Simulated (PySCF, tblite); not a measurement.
Isomers of C8H9 (doublet state), one GFN2-xTB conformer each. Single-point energies are computed at B3LYP/pcH-1 (PySCF, gas phase, no added dispersion term), electronic only. GFN2-xTB treats the open shell by occupation alone, and not every SCF solution was tested for stability.

Question: Rank them by B3LYP/pcH-1 energy, lowest first (kJ/mol).
A. `[H]/[C:1]=[CH:2]\[C@@H:3]1[CH:4]=[C:5]1[C:6](=[CH2:7])[CH3:8]` (doublet state) with C1–C2–C3–C4 -150°, C4–C5–C6–C7 -179°
B. `[CH2:1][C:2]#[C:3][CH2:4][C:5]([CH3:6])=[C:7]=[CH2:8]` (doublet state) with C3–C4–C5–C6 67°
C. `[CH2:1]=[CH:2][CH2:3]/[CH:4]=[C:5]\[C:6]#[C:7][CH3:8]` (doublet state) with C1–C2–C3–C4 108°, C2–C3–C4–C5 112°

Answer: C (0.0), B (12.8), A (135.0).

As drawn, the highest has a three-membered ring, which the lowest lacks. Neighbours under 21 kJ/mol apart (C=CC/C=[C]\C#CC and [CH2]C#CCC(C)=C=C) can change places with a better method, another conformer or zero-point energy. GFN2-xTB itself gives, in the same order: 0.0, 10.1, 132.3. Both levels put the same isomer lowest; measured from each level's own lowest isomer, the values differ by up to 2.7 kJ/mol ([CH2]C#CCC(C)=C=C: 10.1 against 12.8).

Q: What happens when harmonic zero-point energies from GFN2-xTB frequencies are added?

A: 
```json
{"SMILES": "C=CC/C=[C]\\C#CC", "ZPE (kJ/mol)": "351.3", "electronic (kJ/mol)": "0.0", "with ZPE (kJ/mol)": "0.0"}
{"SMILES": "[CH2]C#CCC(C)=C=C", "ZPE (kJ/mol)": "348.1", "electronic (kJ/mol)": "12.8", "with ZPE (kJ/mol)": "9.6"}
{"SMILES": "[H]/[C]=C\\[C@@H]1C=C1C(=C)C", "ZPE (kJ/mol)": "351.0", "electronic (kJ/mol)": "135.0", "with ZPE (kJ/mol)": "134.6"}
```

The zero-point energies span 3.2 kJ/mol. The order is unchanged.

Q: As an exercise, what shares would exp(−E/RT) give at 1000 K from these electronic energies alone (no entropy, no degeneracies)?

A: RT = 8.314 kJ/mol: C=CC/C=[C]\C#CC 82.4 %, [CH2]C#CCC(C)=C=C 17.6 %, [H]/[C]=C\[C@@H]1C=C1C(=C)C under 0.1 %.

Wall-clock times with 17 atoms in the input: PySCF (3 runs), 2.8 to 3.3 min each. They ran on one thread of AMD EPYC or Intel Xeon at 2.5 GHz. The hosts were shared with other jobs.
